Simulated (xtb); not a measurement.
xtb input:

```bash
xtb mol.xyz --gfn 2 --ohess tight --chrg 1 --uhf 1
```
mol.xyz:
```
2

Al     0.46004944     0.14486729    -0.64926226
H     -0.43549752    -0.16656326     0.64675750
```

### Question
Which total energy does the run end on?

### Answer
-0.99911 Eh (GFN2-xTB).
